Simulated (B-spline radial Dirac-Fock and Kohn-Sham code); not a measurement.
Dipole and non-dipole photoemission parameters of Hs 5d5/2

System: neutral hassium, configuration [Rn] 5f14 6d6 7s2 (predicted ground configuration); threshold 219.3 eV (orbital energy of the model). Model: Dirac-Hartree-Slater photoionisation with a Latter tail; cross sections with all multipoles, angular parameters from the dipole term and its interference with E2. Program: a radial finite-basis atomic code.

Input file task.json (cfg lists n, l and occupation; rrms is the nuclear radius in fm):

```json
{"items": [{
  "Z": 108,
  "q": 0,
  "cfg": [[1, 0, 2], [2, 0, 2], [2, 1, 6], [3, 0, 2], [3, 1, 6], [3, 2, 10], [4, 0, 2], [4, 1, 6], [4, 2, 10], [4, 3, 14], [5, 0, 2], [5, 1, 6], [5, 2, 10], [5, 3, 14], [6, 0, 2], [6, 1, 6], [6, 2, 6], [7, 0, 2]],
  "A": 269,
  "rrms": 5.9666,
  "do": "xps",
  "hv": [70.5, 88.8, 100, 105.0, 116.0, 126.0, 146.0, 149.0, 150.0, 188.0, 300, 319.0, 383.0, 390.0, 414.0, 436.0, 800, 804.0, 1000, 1220.0, 1253.6, 2510.0, 4000, 4700.0, 6000, 6900.0, 7710.0, 7820.0, 8047.8, 10800.0]
}]}
```

Launch: `python xray2_run.py task.json out`

For linearly polarised light dσ/dΩ = σ/(4π) [1 + β P₂(cos θ) + (δ + γ cos²θ) sin θ cos φ], with θ from the polarisation vector and φ the angle between the beam and the projection of the electron momentum on the plane normal to the polarisation.

| hν (eV) | σ (kb) | β | γ | δ |
| --- | --- | --- | --- | --- |
| 300 | 251 | 0.820 | -1.104 | 0.198 |
| 319 | 213 | 0.385 | -0.783 | 0.177 |
| 383 | 170 | -0.663 | 0.475 | -0.107 |
| 390 | 169 | -0.707 | 0.442 | -0.105 |
| 414 | 168 | -0.779 | 0.276 | -0.078 |
| 436 | 168 | -0.767 | 0.125 | -0.042 |
| 800 | 155 | 0.426 | 0.200 | 0.077 |
| 804 | 154 | 0.434 | 0.203 | 0.077 |
| 1000 | 131 | 0.740 | 0.297 | 0.048 |
| 1220 | 106 | 0.949 | 0.289 | 0.025 |
| 1253.6 | 103 | 0.974 | 0.282 | 0.023 |
| 2510 | 35.8 | 1.357 | -0.011 | 0.001 |
| 4000 | ? | ? | ? | ? |
| 4700 | 10.0 | 1.440 | 0.076 | 0.027 |
| 6000 | 5.70 | 1.428 | 0.263 | 0.044 |
| 6900 | 4.04 | 1.412 | 0.405 | 0.055 |
| 7710 | 3.05 | 1.396 | 0.534 | 0.066 |
| 7820 | 2.94 | 1.393 | 0.551 | 0.067 |
| 8047.8 | 2.73 | 1.388 | 0.587 | 0.070 |
| 10800 | 1.24 | 1.326 | 0.995 | 0.106 |

Question: Give the values at 4000 eV.

Answer: σ = 14.3 kb, β = 1.435, γ = 0.000, δ = 0.018.

Values without a named source are computed, but for edge energies of neutral atoms, which are taken from tables.
